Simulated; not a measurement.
Exchange energies: the exact (Fock) value of the Kohn-Sham orbitals and density-functional approximations, in hartree. Species: Fe3+ [Ar] 3d5; B2+ [He] 2s1; As [Ar] 3d10 4s2 4p3; K+ [Ar]; Cm67+ [Ar] 3d10 4s1. Calculated with a radial shooting solver on a logarithmic mesh with Libxc functionals: non-relativistic Kohn-Sham, PBE, spin-polarised, spherical densities, point nucleus. Every spin shell is full or empty, so the densities are truly spherical. Functionals are evaluated on that one density, not self-consistently.

| functional | Fe3+ | B2+ | As | K+ | Cm67+ |
|---|---|---|---|---|---|
| exact | -53.6410 | -3.21950 | -81.3857 | -32.5514 | -297.895 |
| LDA | -50.141 | -2.7897 | -76.817 | -30.103 | -282.40 |
| B88 | -53.674 | -3.2107 | -81.540 | -32.539 | -297.46 |
| PBE | -53.397 | -3.1793 | -81.149 | -32.367 | -296.02 |
| RPBE | -53.602 | -3.2317 | -81.374 | -32.527 | -296.81 |
| PW91 | -53.628 | -3.1895 | -81.503 | -32.506 | -297.22 |
| WC | -52.996 | -3.1136 | -80.665 | -32.061 | -294.59 |
| B86b | -53.688 | -3.2084 | -81.549 | -32.563 | -297.29 |
| G96 | -53.782 | -3.2167 | -81.739 | -32.579 | -298.55 |
| EV93 | -53.904 | -3.3640 | -81.550 | -32.839 | -297.19 |
| revTPSS | -53.294 | -3.2278 | -80.841 | -32.371 | -294.54 |
| SCAN | -53.791 | -3.2176 | -81.655 | -32.648 | -297.92 |
| TASK | -52.209 | -3.1751 | -79.401 | -31.604 | -291.89 |
| MVS | -53.620 | -3.2140 | -81.478 | -32.495 | -297.54 |

Time and hardware: 5 timed runs behind this took 0.19 to 0.45 s of wall time each (median 0.34 s), on one thread (processor not recorded).
